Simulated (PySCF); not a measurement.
Molecule: SMILES CC(C)(C)C(=O)F, C$_{5}$H$_{9}$FO.

Cartesian coordinates in Å; atom numbers follow the order of the lines, from 1:
```xyz
16

C     0.178    1.348   -0.702
C    -0.059    0.036    0.038
C    -0.380   -1.095   -0.949
C     1.165   -0.341    0.884
C    -1.239    0.210    0.969
O    -1.900    1.174    1.152
F    -1.505   -0.925    1.642
H     0.372    2.171    0.001
H     1.045    1.249   -1.371
H    -0.697    1.627   -1.307
H     0.470   -1.237   -1.632
H    -1.266   -0.856   -1.556
H    -0.565   -2.043   -0.425
H     1.408    0.450    1.610
H     0.998   -1.277    1.434
H     2.037   -0.478    0.227
```

Geometry PBE0-D3(BJ)/def2-SVP throughout; GIAO in PySCF 2.14.0 with density-fitted response routines, gas phase, one conformer, non-relativistic; equivalent atoms averaged; functional PBE0.

A run gave: C5 160.3, C2 36.3, C1/C3/C4 26.1, O6 389.5, F7 22.5, H8/H9/H10/H11/H12/H13/H14/H15/H16 1.23 ppm (shifts δ (against TMS, H2O, CFCl3 at the same level)).

Which basis set was used in that run?
A. STO-3G
B. 6-31G
C. 6-311+G(2d,p)
D. 6-31G*

Results:

D. C5 tells them apart best: 6-31G* gives 160.3, 6-31G gives 168.6, STO-3G gives 117.2, 6-311+G(2d,p) gives 173.5 ppm.

Wall-clock times with 16 atoms in the input: PBE0/STO-3G NMR shielding, 5.1 s; PBE0/6-31G NMR shielding, 9.8 s; PBE0/6-31G* NMR shielding, 14 s; PBE0/6-311+G(2d,p) NMR shielding, 42 s. They ran on one thread of Arm Neoverse V1. The times give a sense of scale, and aren't a controlled comparison. The hosts were shared with other jobs, which can slow a run.
